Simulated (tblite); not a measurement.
Compound: C2H12GeOSi2.
Z-matrix (Å and degrees, GFN2-xTB geometry), rows numbered from 1:
```
C 
C   1  1.5297
Si  2  1.9020  1  110.71
Si  2  1.9058  1  110.94  3   126.09
O   4  1.6246  2  111.79  1   -58.85
Ge  5  1.7300  4  148.75  2   -32.26
H   1  1.0906  2  110.34  3   -63.79
H   1  1.0899  2  111.35  3    56.09
H   1  1.0896  2  111.11  3   176.63
H   2  1.0946  1  107.85  3  -117.55
H   3  1.4652  2  110.08  1  -173.26
H   3  1.4721  2  110.54  1    65.19
H   3  1.4689  2  109.10  1   -53.75
H   4  1.4648  2  110.49  1  -178.93
H   4  1.4642  2  111.41  1    55.12
H   6  1.5005  5  108.40  4   -58.36
H   6  1.5018  5  108.45  4    63.07
H   6  1.4980  5  102.97  4  -177.91
```

Computed with GFN2-xTB (tblite): harmonic, unscaled wavenumbers at the GFN2-xTB geometry, gas phase. Errors from tens to a few hundred cm⁻¹ against measured bands are possible. Modes of hydrogen on germanium and silicon can be 10 to 20 % off. One conformer, not necessarily the lowest.

Harmonic wavenumbers (cm⁻¹): 57.0, 68.8, 78.1, 104.3, 155.1, 155.5, 196.7, 224.6, 266.8, 348.8, 397.4, 494.1, 507.7, 548.9, 573.7, 590.9, 618.2, 626.0, 735.1, 762.8, 770.7, 783.1, 795.9, 798.8, 802.0, 807.1, 807.9, 955.7, 988.7, 1045.1, 1078.3, 1146.3, 1269.9, 1419.6, 1506.9, 1513.6, 1925.5, 2000.8, 2024.7, 2173.1, 2216.5, 2224.6, 2245.1, 2249.0, 2922.1, 2988.5, 2994.0, 3009.7.

A = 2034, B = 810.0, C = 708.6 MHz; mass 181.964 u (most abundant isotopes); point group C1, symmetry number 1.

Task: Zero-point energy?

Result: Half the sum of the wavenumbers: 26487 cm⁻¹ = 75.73 kcal/mol.

Task: Entropy at 273.15 K, 1 bar (ideal gas, RRHO, classical rotation)?

Result: Translation 41.09, rotation 29.74, vibration 32.19: S = 103.0 cal/(mol K).

Task: And Cp and H(273.15 K) − H(0)?

Result: Cp = 41.34 cal/(mol K), of which vibrations give 33.39 (their classical limit is 48 R = 95.4); H(273.15 K) − H(0) = 6.84 kcal/mol without the zero-point energy, 4.67 from vibrations.

Task: How do the functions run with temperature in this model?

Result: 
```
 T (K)  S (cal/(mol K))  Cp (cal/(mol K))  H − H(0) (kcal/mol)  G − H(0) (kcal/mol)  ln q(vib)
   150             83.0              26.9                 2.64                -9.81       3.67
   250             99.5              38.7                 5.92               -18.95       6.86
298.15            106.8              44.0                 7.91               -23.92       8.38
   400            121.1              53.5                12.90               -35.54      11.54
   600            145.5              66.9                25.03               -62.27      17.43
   900            175.2              79.6                47.17              -110.55      25.40
```

q(vib) and H(0) count from the zero-point level.

Task: What must be added to the electronic energy to get the Gibbs energy at 273.15 K and 1 bar?

Result: ZPE + [H(273.15 K) − H(0)] − T·S = 75.73 + 6.84 − 28.14 = 54.43 kcal/mol.

Hindered rotation and anharmonicity are outside this model. Other conformers, if any are populated, would add a mixing term that is left out. The structure is chiral; the term R ln 2 for an equal mix with its mirror image is left out.

The GFN2-xTB harmonic vibrations run behind this (18 atoms in its input) needed 0.76 s on one thread of Arm Neoverse V1. The host was shared with other jobs.
